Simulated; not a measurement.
Results of a calculation; reference values are marked as such.
Correlation energies from several functionals, in hartree. Species: Be [He] 2s2; Si3+ [Ne] 3s1; Cm+ [Rn] 5f7 7s2; B2+ [He] 2s1. Code: a radial shooting solver on a logarithmic mesh with Libxc functionals. Model: non-relativistic Kohn-Sham, PBE, spin-polarised, spherical densities, point nucleus. Every spin shell is full or empty, so the densities are truly spherical. Functionals are evaluated on that one density, not self-consistently.

functional         Be      Si3+      Cm+        B2+
PW92         -0.22437  -0.90830  -10.091   -0.18949
VWN5         -0.22511  -0.91298  -10.130   -0.19042
PZ           -0.22410  -0.90526  -10.095   -0.18866
Wigner       -0.18369  -0.54706  -5.0573   -0.11104
PBEsol       -0.10441  -0.47431  -6.7100  -0.071135
LYP         -0.095138  -0.45522  -5.1890  -0.067173
P86         -0.093238  -0.45293  -6.7472  -0.057615
OP (B88)    -0.099795  -0.44274  -5.0955  -0.072827
TPSS        -0.086894  -0.40185  -6.0098  -0.053629
revTPSS     -0.092460  -0.41136  -6.0572  -0.056388
r2SCAN      -0.083600  -0.40206  -6.0941  -0.053034
Tao-Mo      -0.064375  -0.36267  -5.8963  -0.038441

Cost: 4 timed runs behind this needed 0.1 to 0.35 s of wall time each, on one thread (processor not recorded).
